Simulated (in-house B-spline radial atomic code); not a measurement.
Whole-atom quantities along the 73-electron series, configuration 1s2 2s2 2p6 3s2 3p6 3d10 4s2 4p6 4d10 4f14 5s2 5p6 5d3/2(4) 5d5/2(1). Breit and QED terms are first order and not part of the total energy; the density at the nucleus is averaged over the nuclear charge. Computed with a radial B-spline atomic code at the basis-set limit: Dirac-Hartree-Fock, jj configuration that fills j = l - 1/2 first, finite nuclei.

For ions that NIST doesn't list, the configuration is carried over from the isoelectronic series.

```csv
ion,Z,E/Z² (Eh),Σ<r²> (bohr²),n(0)/Z³ (bohr⁻³),Lamb diamagnetic shielding (ppm),repulsion over attraction,Breit energy (eV),vacuum polarisation (eV)
Sg33+,106,-3.5819,7.4115,14.535,17732.4,0.10578,1684.85,-531.2
Bh34+,107,-3.6033,7.1648,15.405,18071.8,0.1044,1747.04,-567.13
Hs35+,108,?,?,?,?,?,?,?
Mt36+,109,-3.6468,6.7062,17.257,18777.2,0.10164,1877.66,-646.61
Ds37+,110,-3.6689,6.4928,18.256,19144.1,0.10026,1946.27,-690.62
Rg38+,111,-3.6914,6.289,19.417,19523.1,0.098875,2017.34,-738.44
Cn39+,112,-3.7142,6.0943,20.608,19912.6,0.09749,2090.81,-789.52
Fl41+,114,?,?,?,?,?,?,?
Mc42+,115,-3.785,5.5594,24.835,21157.6,0.093314,2327.33,-967.99
Lv43+,116,-3.8093,5.3959,26.429,21599.9,0.091918,2411.91,-1036.69
Ts44+,117,?,?,?,?,?,?,?
Og45+,118,-3.8596,5.0885,30.122,22534.1,0.089104,2590.82,-1191.79
```

Q: Fill in the row of Hs35+.

A: E/Z² (Eh): -3.6249; Σ<r²> (bohr²): 6.93; n(0)/Z³ (bohr⁻³): 16.368; Lamb diamagnetic shielding (ppm): 18420.8; repulsion over attraction: 0.10301; Breit energy (eV): 1811.35; vacuum polarisation (eV): -605.85.

Q: Fill in the row of Fl41+.

A: E/Z² (Eh): -3.761; Σ<r²> (bohr²): 5.73; n(0)/Z³ (bohr⁻³): 23.282; Lamb diamagnetic shielding (ppm): 20728.5; repulsion over attraction: 0.094712; Breit energy (eV): 2245.64; vacuum polarisation (eV): -903.74.

Q: Fill in the row of Ts44+.

A: E/Z² (Eh): -3.8342; Σ<r²> (bohr²): 5.239; n(0)/Z³ (bohr⁻³): 28.205; Lamb diamagnetic shielding (ppm): 22058.7; repulsion over attraction: 0.090513; Breit energy (eV): 2499.7; vacuum polarisation (eV): -1111.25.

Q: With what power of Z does the column «Σ<r²> (bohr²)» change over this range?

A: A fit of the logarithm of its size against log Z from Z = 106 to 118 has slope -3.50. Unscreened non-relativistic hydrogenic orbitals would give -2.

Cost: 12 timed runs behind this took 0.77 to 2.4 s of wall time each (median 1.1 s), on one thread (processor not recorded).
